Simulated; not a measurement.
Values are calculated unless marked as measured or tabulated.
Th, configuration [Rn] 5f2 7p2 (not the ground configuration). Level of theory: non-relativistic Kohn-Sham, PBEsol, spin-unpolarised, spherical densities, point nucleus; relativity is left out, which matters for an element this heavy (a radial shooting solver on a logarithmic mesh with Libxc functionals).

X-ray form factor f0, the Fourier transform of the density (f0(0) = 90):

sin(theta)/lambda (1/angstrom),f0 (electrons)
0.05,87.765
0.1,83.801
0.15,79.621
0.2,75.122
0.25,70.676
0.3,66.588
0.4,59.582
0.5,53.653
0.6,48.437
0.8,39.979
1,33.702
1.25,27.540
1.5,22.554
2,16.153

Timing: the run behind this took 0.19 s (wall time) on one thread (processor not recorded).
